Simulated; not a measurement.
Results of a calculation; reference values are marked as such.
Ionisation ladder of radon, from Rn22+ to Rn43+. Each ion is in the ground configuration listed by NIST, and IE = E(next ion) - E(this ion). Code: a radial shooting solver on a logarithmic mesh with Libxc functionals. Model: non-relativistic Kohn-Sham, PBE, spin-polarised, spherical densities, point nucleus; open shells are filled with parallel spins first (spin-orbit coupling, left out, can overturn this in heavy ions); relativity is left out, which matters for an element this heavy.

species,configuration,E (hartree),"IE, Delta-SCF (eV)",-e(HOMO) (eV),HOMO,<r> HOMO (bohr),"IE, NIST (eV)",kind,error (eV)
Rn22+,[Kr] 4d10 4f14 5s2 5p2,-21685.5161,584.14,570.48,5p up,0.800,640,theory,-55.9
Rn23+,[Kr] 4d10 4f14 5s2 5p1,-21664.0495,611.43,597.79,5p up,0.794,680,theory,-68.6
Rn24+,[Kr] 4d10 4f14 5s2,-21641.5797,685.94,671.80,5s,0.767,760,theory,-74.1
Rn25+,[Kr] 4d10 4f14 5s1,-21616.3719,716.98,702.67,5s up,0.761,800,theory,-83.0
Rn26+,[Kr] 4d10 4f14,-21590.0236,916.53,889.57,4f,0.382,850,theory,+66.5
Rn27+,[Kr] 4d10 4f13,-21556.3418,971.16,943.67,4f down,0.378,920,theory,+51.2
Rn28+,[Kr] 4d10 4f12,-21520.6524,1026.8,998.82,4f down,0.373,980,theory,+46.8
Rn29+,[Kr] 4d10 4f11,-21482.9170,1083.5,1055.0,4f down,0.369,1050,theory,+33.5
Rn30+,[Kr] 4d10 4f10,-21443.0981,1141.2,1112.2,4f down,0.364,1110,theory,+31.2
Rn31+,[Kr] 4d10 4f9,-21401.1595,1199.9,1170.4,4f down,0.360,1180,theory,+19.9
Rn32+,[Kr] 4d10 4f8,-21357.0656,1259.4,1229.5,4f down,0.356,1250,theory,+9.4
Rn33+,[Kr] 4d10 4f7,-21310.7822,1335.0,1304.1,4f up,0.351,1310,theory,+25.0
Rn34+,[Kr] 4d10 4f6,-21261.7207,1397.5,1366.1,4f up,0.347,1390,theory,+7.5
Rn35+,[Kr] 4d10 4f5,-21210.3623,1461.0,1429.1,4f up,0.343,1460,theory,+1.0
Rn36+,[Kr] 4d10 4f4,-21156.6719,1525.4,1493.0,4f up,0.340,1520,theory,+5.4
Rn37+,[Kr] 4d10 4f3,-21100.6151,1590.7,1557.9,4f up,0.336,1590,theory,+0.7
Rn38+,[Kr] 4d10 4f2,-21042.1583,1656.9,1623.6,4f up,0.333,1660,theory,-3.1
Rn39+,[Kr] 4d10 4f1,-20981.2689,1723.9,1690.3,4f up,0.330,1720,theory,+3.9
Rn40+,[Kr] 4d10,-20917.9154,2044.7,2013.5,4d,0.356,2033,theory,+11.7
Rn41+,[Kr] 4d9,-20842.7743,2107.3,2076.0,4d down,0.353,2094,theory,+13.3
Rn42+,[Kr] 4d8,-20765.3308,2170.4,2138.8,4d down,0.351,2158,theory,+12.4
Rn43+,[Kr] 4d7,-20685.5715,2233.7,2202.0,4d down,0.349,2227,theory,+6.7

Reference values: NIST Atomic Spectra Database (exp. = measured, semi-emp. = semi-empirical, theory = theoretical value adopted there). The ionisation energy per charge of the ion left behind rises most, in proportion, at Rn26+ ([Kr] 4d10 4f14), from 27.576 to 33.945 eV. Relativity is left out here, which matters for elements this heavy. Open shells are spherical and high-spin; term and fine-structure splittings are not resolved.

Cost: 23 timed runs behind this took 0.15 to 0.23 s of wall time each (median 0.18 s), on one thread (processor not recorded).
